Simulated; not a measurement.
Basis-set extrapolation for `COB(N)S` (PBE0-D4/def2-TZVP geometry, frozen core). Multiplicity 1, RHF reference.

```csv
,def2-TZVPP,def2-QZVPP
HF,-593.101901,-593.122586
MP2 correlation,-0.898872,-0.966838
CCSD(T) correlation,-0.979145,not run
```

Energies in hartree. Use E(X) = E(∞) + A·exp(−7.88·√X) for Hartree–Fock and E(X) = E(∞) + B·X^(−2.97) for correlation, with X = 3 and 4, and add CCSD(T) minus MP2 of the smaller set to the MP2 limit.

What is the CCSD(T) energy at the basis-set limit?

HF limit: -593.122586 + (-0.020685) × 0.13774 = -593.12544. MP2 limit: -0.966838 + (-0.067966) × 0.74074 = -1.01718. Higher-order term: -0.979145 − (-0.898872) = -0.08027. Total: -594.22289 hartree, 89.0 kcal/mol below CCSD(T)/def2-TZVPP.

Wall-clock times of runs on this molecule (11 atoms): PBE0-D4/def2-TZVPP single point, 2.9 s; CCSD(T)/def2-TZVPP single point, 2.5 min. They ran on 4 threads of Arm Neoverse V1. The hosts were shared, and the program was a development build.
